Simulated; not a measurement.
Reactions of C2H3F3SeZn, SMILES `[CH3][Zn][Se]C(F)(F)F`.

Gas-phase electronic energies from the program, PBE0-D4/def2-TZVP geometries. CCSD(T)/CBS is the MP2 limit (def2-TZVPP, def2-QZVPP) plus CCSD(T) − MP2 in def2-TZVPP, frozen cores. This one scheme is used for every species, atoms too. No spin–orbit coupling; open shells (•) take unrestricted orbitals. Spin–orbit coupling would lower the free atoms: a little for C, F; clearly for Se. Elements past krypton have def2 core potentials. Bonds to Se, Te, Zn are less sure, by a few kJ/mol each and by 10 to 20 or more in all where they break to atoms, as the def2 sets lack core-valence functions. Scalar relativity is left out up to krypton. Each species was taken in one conformer, which may not be the lowest.

```
                                                                       reaction  CCSD(T)/CBS(def2) (eV)
      `[CH3][Zn][Se]C(F)(F)F` + `CCC=O` → `[CH3][Zn][CH2]C=O` + `C[Se]C(F)(F)F`                       ?
            `[CH3][Zn][Se]C(F)(F)F` + H₂Te → `[CH3][Zn][TeH]` + `FC(F)(F)[SeH]`                   -0.05
          `[CH3][Zn][Se]C(F)(F)F` + `CCF` → `C[Se]C(F)(F)F` + `[CH3][Zn][CH2]F`                    1.77
         `[CH3][Zn][Se]C(F)(F)F` + `N=CO` → `[CH3][Zn][O]C=N` + `FC(F)(F)[SeH]`                    0.78
        `[CH3][Zn][Se]C(F)(F)F` + `COC=N` → `[CH3][Zn][O]C=N` + `C[Se]C(F)(F)F`                    0.24
            `[CH3][Zn][Se]C(F)(F)F` + CH₃OH → `C[O][Zn][CH3]` + `FC(F)(F)[SeH]`                       ?
`[CH3][Zn][Se]C(F)(F)F` + `OB(O)[TeH]` → `[CH3][Zn][TeH]` + `OB(O)[Se]C(F)(F)F`                   -0.30
              `[CH3][Zn][Se]C(F)(F)F` + `CCC` → `[CH3][Zn][Se]C(C)C` + `FC(F)F`                   -0.18
                 `[CH3][Zn][Se]C(F)(F)F` → 2 C• + 3 F• + 3 H• + Se• + Zn (atom)                       ?
               `[CH3][Zn][Se]C(F)(F)F` + H–F → `[CH3][Zn][F]` + `FC(F)(F)[SeH]`                    0.39
```

Q: Fill in the missing values. (Estimate.)

A: the program gave: `[CH3][Zn][Se]C(F)(F)F` + `CCC=O` → `[CH3][Zn][CH2]C=O` + `C[Se]C(F)(F)F`: +1.16 eV; `[CH3][Zn][Se]C(F)(F)F` + CH₃OH → `C[O][Zn][CH3]` + `FC(F)(F)[SeH]`: +0.88 eV; `[CH3][Zn][Se]C(F)(F)F` → 2 C• + 3 F• + 3 H• + Se• + Zn (atom): +35.45 eV.

Largest T1 diagnostic: 0.017, for Zn (atom).

Wall-clock times of runs on species here (2 to 16 atoms): PBE0-D4/def2-TZVPP single point (21 runs), 0.15 to 14 s each on 2 to 4 threads, plus one NVIDIA H100 GPU for 3 of the runs; CCSD(T)/def2-TZVPP single point (13 runs), 0.25 s to 5.6 min each on 2 to 4 threads, plus one NVIDIA H100 GPU for one of the runs; MP2/def2-QZVPP single point (8 runs), 5.5 to 24 s each on 2 to 4 threads, plus one NVIDIA H100 GPU for one of the runs; PBE0-D4/def2-TZVP vibrational analysis (17 runs), 1.2 s to 3.2 min each on 2 to 4 threads, plus one NVIDIA H100 GPU for 2 of the runs. They ran on various AMD EPYC, Arm Neoverse and Intel Xeon processors (where recorded). Some hosts and some GPUs were shared with other jobs. The program was a development build.
